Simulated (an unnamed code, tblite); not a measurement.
Cost and result up the ladder for C9H16B, a doped cluster cut from the lattice of diamond (B on a surface site) (26 atoms). Total charge 0; doublet. Geometry: PBE-D4/def2-SVP.

```xyz
26

C    -0.855   -1.155    0.602
B    -0.088    1.310    1.077
C    -0.488    0.281   -1.429
C     1.506   -0.425   -0.038
C    -1.331   -0.866   -0.840
C    -0.725    1.574   -0.707
C    -1.084    0.091    1.461
C     0.639   -1.547    0.575
C     1.428    0.850    0.819
C     1.001   -0.113   -1.465
H    -1.448   -2.014    0.991
H    -0.284    2.406    1.597
H    -0.832    0.454   -2.483
H     2.556   -0.786   -0.116
H    -2.408   -0.594   -0.844
H    -1.221   -1.774   -1.472
H    -1.780    1.870   -0.568
H    -0.065    2.421   -0.972
H    -2.158    0.369    1.502
H    -0.774   -0.102    2.521
H     0.989   -1.773    1.605
H     0.765   -2.482   -0.013
H     1.852    0.648    1.834
H     2.070    1.653    0.395
H     1.129   -1.002   -2.120
H     1.603    0.707   -1.912
```

The unnamed code on 2 threads of AMD EPYC 7R13 on a shared host and a share (18 GiB) of an NVIDIA H100 80GB HBM3; xTB runs through tblite on one thread. Times are rough, summed over both states, and most runs start from the orbitals of an earlier one. PBE0-D4/def2-TZVP serves as the yardstick here, not as an exact answer. The other state is a singlet.

The xTB rows come from tblite. Single mean-field runs in def2-TZVP are fitted with def2-universal-jkfit.

Raw xTB energies of ions are shifted by several eV, and xTB has no spin-polarisation term.

```csv
level,functions,wall time
GFN2-xTB,56,-
GFN1-xTB,72,-
PBE-D4/def2-TZVP,406,9.7 s
PBE0-D4/def2-TZVP,406,15 s
r2SCANh-D4/def2-TZVP (with forces),406,16 s
```

Problem. Estimate what each level gives for the vertical IE (eV).

Solution. 
```csv
level,vertical IE (eV),difference from PBE0-D4/def2-TZVP (eV)
GFN2-xTB,11.99,3.41
GFN1-xTB,13.35,4.76
PBE-D4/def2-TZVP,8.16,-0.43
PBE0-D4/def2-TZVP,8.59,0.00
r2SCANh-D4/def2-TZVP (with forces),8.52,-0.07
```
